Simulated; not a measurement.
Consider the substitution at a C–Al bond: `[NH2][Al]([Cl])[CH2][SiH3]` + `N[SiH2]F` → `F[SiH2]NC[SiH3]` + `[NH2][AlH][Cl]`.

Calculated with an electronic-structure code (gas phase, PBE0-D4/def2-TZVP geometries, no zero-point term in ΔE). CCSD(T)/CBS is the MP2 limit (def2-TZVPP, def2-QZVPP) plus CCSD(T) − MP2 in def2-TZVPP, frozen cores. Functionals use def2-TZVPP. Each species was taken in one conformer, which may not be the lowest.

`[NH2][Al]([Cl])[CH2][SiH3]`:

```xyz
12

N    -0.213    0.280   -2.199
Al    0.961    0.467   -0.905
Cl    2.982    0.605   -1.467
C     0.430    0.533    0.957
Si   -0.800   -0.784    1.437
H     0.011    0.246   -3.180
H    -1.205    0.176   -2.057
H    -0.021    1.514    1.152
H     1.320    0.458    1.590
H    -0.233   -2.139    1.190
H    -1.199   -0.704    2.869
H    -2.034   -0.653    0.612
```

`N[SiH2]F`:

```xyz
7

N     0.072   -1.041    0.094
Si   -0.163    0.631   -0.060
F     1.189    1.495   -0.104
H     0.348   -1.614   -0.686
H     0.309   -1.467    0.974
H    -0.907    1.107    1.127
H    -0.849    0.889   -1.345
```

`F[SiH2]NC[SiH3]`:

Z-matrix (Å, degrees):
```
Si
N 1 1.696
F 1 1.605 2 114.7
H 1 1.480 2 107.2 3 118.0
H 1 1.480 2 109.2 3 -117.8
C 2 1.453 1 128.2 3 72.8
H 2 1.009 1 116.6 3 -88.2
Si 6 1.891 2 116.9 1 27.4
H 6 1.098 2 109.8 1 146.9
H 6 1.100 2 112.0 1 -95.7
H 8 1.486 6 111.7 2 -63.2
H 8 1.485 6 111.6 2 59.4
H 8 1.487 6 105.9 2 178.3
```

`[NH2][AlH][Cl]`:

Cartesian coordinates in Å:
```
N -0.188 0.012 0.973
Al 0.174 0.141 -0.741
Cl 0.043 -1.607 -1.894
H -0.157 0.784 1.619
H -0.453 -0.837 1.445
H 0.580 1.506 -1.402
```

```json
{"level": "r2SCAN-D4", "ΔE (kJ/mol)": "118.5", "difference from CCSD(T)/CBS": "2.0"}
{"level": "ωB97M-V", "ΔE (kJ/mol)": "113.8", "difference from CCSD(T)/CBS": "-2.7"}
{"level": "B2PLYP", "ΔE (kJ/mol)": "114.9", "difference from CCSD(T)/CBS": "-1.6"}
{"level": "r2SCAN", "ΔE (kJ/mol)": "118.8", "difference from CCSD(T)/CBS": "2.3"}
{"level": "PBE0", "ΔE (kJ/mol)": "114.3", "difference from CCSD(T)/CBS": "-2.2"}
{"level": "HF/def2-TZVPP", "ΔE (kJ/mol)": "110.9", "difference from CCSD(T)/CBS": "-5.6"}
{"level": "CCSD/def2-TZVPP", "ΔE (kJ/mol)": "114.3", "difference from CCSD(T)/CBS": "-2.2"}
{"level": "MP2/def2-QZVPP", "ΔE (kJ/mol)": "121.8", "difference from CCSD(T)/CBS": "5.3"}
{"level": "MP2/CBS(def2)", "ΔE (kJ/mol)": "122.6", "difference from CCSD(T)/CBS": "6.1"}
{"level": "CCSD/CBS(def2)", "ΔE (kJ/mol)": "116.2", "difference from CCSD(T)/CBS": "-0.3"}
{"level": "CCSD(T)/CBS", "ΔE (kJ/mol)": "116.5", "difference from CCSD(T)/CBS": "0"}
```

Largest T1 diagnostic among the species: 0.011.

The D4 term adds −3.2 kJ/mol with B3LYP and −1.5 kJ/mol with PBE0; it sums over pairs of atoms, weighted by their polarisabilities, and B3LYP, whose exchange is more repulsive, gets the larger term. In def2-TZVPP, CCSD(T) changes the Hartree–Fock value by +3.8 kJ/mol (the triples alone add +0.3 kJ/mol) and MP2 changes it by +9.9 kJ/mol.

B3LYP here is the variant with VWN-RPA as its local correlation; programs differ in this.

CCSD(T)/CBS has its own doubt, a few kJ/mol and more with outer-core shells, so smaller differences from it don't rank the levels.

Wall-clock times of runs on species here (6 to 13 atoms): PBE0-D4/def2-TZVPP single point (4 runs), 1.1 to 4.8 s each on 2 to 4 threads; B97M-V/def2-TZVPP single point (2 runs), 5 to 5.5 s each on 2 threads; wB97M-V/def2-TZVPP single point (4 runs), 3.3 to 18 s each on 2 to 4 threads; MP2/def2-QZVPP single point (4 runs), 4.4 to 36 s each on 2 to 4 threads; PBE0-D4/def2-TZVP vibrational analysis (2 runs), 23 to 43 s each on 2 threads; CCSD(T)/def2-TZVPP single point (4 runs), 6 s to 4.2 min each on 2 to 4 threads. They ran on Arm Neoverse V1 or Intel Xeon 6975P-C (where recorded). Some hosts were shared, so the times are rough. The program was a development build.
